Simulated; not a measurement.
Results of a calculation; reference values are marked as such.
All-electron atom: Mt in [Rn] 5f14 6d7 7s2 (a chosen configuration; the ground configuration is not known). Code: a radial shooting solver on a logarithmic mesh with Libxc functionals. Model: scalar-relativistic Kohn-Sham, exchange-only r2SCAN, spin-unpolarised, spherical densities, finite nucleus; meta-GGA in the generalised Kohn-Sham scheme; Fermi nuclear charge, rms radius 6.02 fm (estimated from 0.836 A^(1/3) + 0.57 fm).

Local quantities along the radius. ELF = 1/(1 + alpha^2) is the electron localisation function; alpha = (tau - tau_W)/tau_unif compares the Pauli kinetic energy density with that of the uniform gas; s = |grad rho|/(2 (3 pi^2)^(1/3) rho^(4/3)) is the reduced gradient; r v_xc is r times the local exchange-correlation potential (hartree bohr, multiplicative part alone); -r V(r) is the screened charge that the Kohn-Sham potential presents (atomic units). tau is taken from the large components.

r (bohr),ELF,alpha,s,r v_xc,-r V(r)
0.0007405,1.000,0.01469,1.095,-0.1996,108.4
0.001012,1.000,0.01848,0.9555,-0.2337,108.2
0.001382,0.999,0.02429,0.8516,-0.2757,107.9
0.001888,0.999,0.03374,0.7803,-0.3258,107.4
0.002579,0.997,0.05035,0.7392,-0.3837,106.8
0.003524,0.993,0.08239,0.7273,-0.4486,106.0
0.004814,0.978,0.1509,0.7429,-0.5208,105.0
0.006577,0.911,0.3122,0.7762,-0.5987,103.7
0.009057,0.669,0.7031,0.7816,-0.5946,101.8
0.01237,0.376,1.288,0.6445,-0.5554,99.48
0.0169,0.376,1.287,0.3815,-0.6886,96.66
0.02309,0.628,0.7690,0.2857,-0.8988,93.15
0.03155,0.754,0.5713,0.3740,-1.045,88.72
0.0431,0.579,0.8534,0.4790,-1.056,83.27
0.05888,0.347,1.371,0.3273,-0.9656,76.73
0.08044,0.592,0.8294,0.2003,-1.389,69.59
0.1099,0.662,0.7142,0.3687,-1.525,61.33
0.1513,0.337,1.403,0.3291,-1.233,51.89
0.2068,0.609,0.8005,0.1777,-1.769,43.00
0.2825,0.644,0.7437,0.4388,-1.751,34.02
0.3859,0.286,1.579,0.3866,-1.346,25.66
0.5272,0.627,0.7709,0.2402,-1.814,18.65
0.7202,0.547,0.9096,0.4440,-1.655,12.34
0.9839,0.453,1.098,0.4959,-1.473,7.767
1.344,0.511,0.9779,0.5834,-1.352,4.697
1.836,0.433,1.143,0.7117,-1.130,2.667
2.529,0.421,1.173,0.9104,-0.9751,1.516
3.455,0.337,1.403,1.501,-0.6515,0.7845
4.72,0.109,2.863,3.093,-0.2501,0.2692
6.448,0.008,11.29,8.027,-0.1676,0.1689
8.809,0.000,93.89,27.71,-0.05919,0.05923

On this mesh the ELF has minima near r = 0.014, 0.059, 0.15, 0.39, 0.98 bohr, which separate the shells, and maxima near 0.032 (0.75), 0.094 (0.69), 0.24 (0.71), 0.62 (0.64), 1.3 (0.51), 2.5 (0.42).

The calculation behind this needed 0.16 s of wall time on one thread of Arm Neoverse V2. The host was shared with other jobs.
